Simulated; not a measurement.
A set of 12 reactions (isomerisation), with CCSD(T)/CBS values in kJ/mol:

```
                                                         reaction      ΔE
                           `NC[O][SbH2]` → `[CH3][Sb]([NH2])[OH]`  -141.1
                                  `C[Si](C)(C)O` → `CC(C)O[SiH3]`   171.6
                                           `O=c1cc1` → `C1=COC=1`   495.2
                                          `C#C/N=C\C` → `C=CCC#N`  -154.8
                                 `O[SiH2][AsH2]` → `O[AsH][SiH3]`   127.7
                          `O[SiH]1C[SiH2]O1` → `O=CO[SiH2][SiH3]`   310.0
`C[N](C)[Hf]([OH])([Cl])[N](C)C` → `C[NH][Hf]([Cl])([O]C)[N](C)C`    26.9
                                         `ClC1CBO1` → `C=C(O)BCl`    -0.6
                `O[Si@@H](F)N[Si@@H](O)F` → `O[Si](O)(F)N[SiH2]F`     2.3
                                       `C=C=C(O)CO` → `O=CCC1CO1`   -35.8
                                  `C=N/C(O)=N\C` → `N/C=C(\N)C=O`   -36.6
                                            `C=CCCC` → `C=CC(C)C`    -4.1
```

Gas-phase electronic energies from the program, PBE0-D4/def2-TZVP geometries. CCSD(T)/CBS is the MP2 limit (def2-TZVPP, def2-QZVPP) plus CCSD(T) − MP2 in def2-TZVPP, frozen cores. This one scheme is used for every species. Double bonds are as drawn, so ΔE can hold a change between cis and trans. Functionals use def2-TZVPP. B3LYP here is the variant with VWN-RPA as its local correlation; programs differ in this. def2 core potentials past Kr. For As, Hf, Sb outer-core shells are correlated without core-valence functions, which leaves a few kJ/mol of doubt a bond. Scalar relativity is left out up to krypton. One conformer a species, not always the lowest.

Problem. Give the mean, mean absolute and largest difference (level minus CCSD(T)/CBS, kJ/mol) for: PBE-D4, r2SCAN-D4, B3LYP-D4, PBE0, HF/def2-TZVPP, MP2/def2-TZVPP, SCS-MP2/def2-TZVPP, CCSD/def2-TZVPP, CCSD(T)/def2-TZVPP, HF/def2-QZVPP, MP2/def2-QZVPP, SCS-MP2/def2-QZVPP, MP2/CBS(def2), CCSD/CBS(def2). (An estimate is asked.)

Solution. The calculation gave: 
| level | mean | mean absolute | largest |
| --- | --- | --- | --- |
| PBE-D4 | -3.6 | 12.4 | -46.0 |
| r2SCAN-D4 | -0.1 | 7.5 | 20.6 |
| B3LYP-D4 | -1.9 | 11.1 | -33.1 |
| PBE0 | 0.8 | 10.7 | -22.9 |
| HF/def2-TZVPP | 1.7 | 21.2 | 94.0 |
| MP2/def2-TZVPP | 0.1 | 4.5 | -13.0 |
| SCS-MP2/def2-TZVPP | -2.2 | 4.9 | -15.1 |
| CCSD/def2-TZVPP | 0.4 | 7.0 | 21.7 |
| CCSD(T)/def2-TZVPP | -1.3 | 4.6 | 14.1 |
| HF/def2-QZVPP | 1.7 | 20.5 | 93.2 |
| MP2/def2-QZVPP | 0.8 | 6.3 | 21.2 |
| SCS-MP2/def2-QZVPP | -1.3 | 3.6 | -11.6 |
| MP2/CBS(def2) | 1.4 | 7.4 | 25.8 |
| CCSD/CBS(def2) | 1.7 | 3.5 | 21.3 |

The largest T1 diagnostic in the set is 0.021, for `C1=COC=1` (customary mark 0.02).

CCSD(T)/CBS is a level of theory with its own doubt, and the functionals carry their triple-zeta basis error, so these figures describe this set and don't rank the functionals.

Wall times of runs on species here (6 to 22 atoms): PBE-D4/def2-TZVPP single point (24 runs), 0.75 to 23 s each on 2 to 4 threads, plus one NVIDIA H100 GPU for 4 of the runs; B3LYP-D4/def2-TZVPP single point (24 runs), 0.95 to 17 s each on 2 to 4 threads, plus one NVIDIA H100 GPU for 4 of the runs; r2SCAN-D4/def2-TZVPP single point (24 runs), 1.1 to 19 s each on 2 to 4 threads, plus one NVIDIA H100 GPU for 4 of the runs; PBE0-D4/def2-TZVP relaxation (24 runs), 5.5 s to 2.4 min each on 2 to 4 threads, plus one NVIDIA H100 GPU for 6 of the runs; CCSD(T)/def2-QZVPP single point, 75 s on 4 threads; CCSD(T)/def2-TZVPP single point (24 runs), 6 s to 17 min each on 2 to 4 threads, plus one NVIDIA H100 GPU for 6 of the runs. They ran on various AMD EPYC, Arm Neoverse and Intel Xeon processors (where recorded). Some hosts and some GPUs were shared with other jobs. The program was a development build.
